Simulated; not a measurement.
Kinetic energies: the exact non-interacting value of the Kohn-Sham orbitals and orbital-free approximations, as 100 (|E| - |E exact|)/|E exact|, negative where the magnitude is too small. Species: Rg [Rn] 5f14 6d10 7s1; Hg2+ [Xe] 4f14 5d10; Sb [Kr] 4d10 5s2 5p3; Rh4+ [Kr] 4d5; Cr [Ar] 3d5 4s1. All-electron calculation, non-relativistic Kohn-Sham, exchange-only PBE, spin-polarised, spherical densities, point nucleus. Program: a radial shooting solver on a logarithmic mesh with Libxc functionals. Every spin shell is full or empty, so the densities are truly spherical. Functionals are evaluated on that one density, not self-consistently.

exact (hartree): Rg 40074.2; Hg2+ 18407.0; Sb 6312.75; Rh4+ 4681.71; Cr 1043.25
Thomas-Fermi: Rg -4.14; Hg2+ -4.62; Sb -5.26; Rh4+ -5.46; Cr -6.71
von Weizsacker: Rg -68.31; Hg2+ -64.59; Sb -58.72; Rh4+ -56.89; Cr -46.58
TF + vW: Rg +27.55; Hg2+ +30.78; Sb +36.03; Rh4+ +37.65; Cr +46.71
TF + vW/9: Rg -0.62; Hg2+ -0.69; Sb -0.67; Rh4+ -0.67; Cr -0.78
LC94: Rg +0.04; Hg2+ +0.01; Sb +0.07; Rh4+ +0.08; Cr -0.03
APBEK: Rg +0.05; Hg2+ +0.04; Sb +0.13; Rh4+ +0.14; Cr +0.08
Perdew 92: Rg -0.61; Hg2+ -0.68; Sb -0.66; Rh4+ -0.66; Cr -0.76
Pearson: Rg -0.74; Hg2+ -0.84; Sb -0.91; Rh4+ -0.94; Cr -1.37
PG1: Rg +10.94; Hg2+ +12.40; Sb +14.95; Rh4+ +15.79; Cr +20.63
Ernzerhof: Rg -0.45; Hg2+ -0.48; Sb -0.40; Rh4+ -0.37; Cr -0.31

Cost: 5 timed runs behind this needed 0.16 to 0.34 s of wall time each (median 0.2 s), on one thread (processor not recorded).
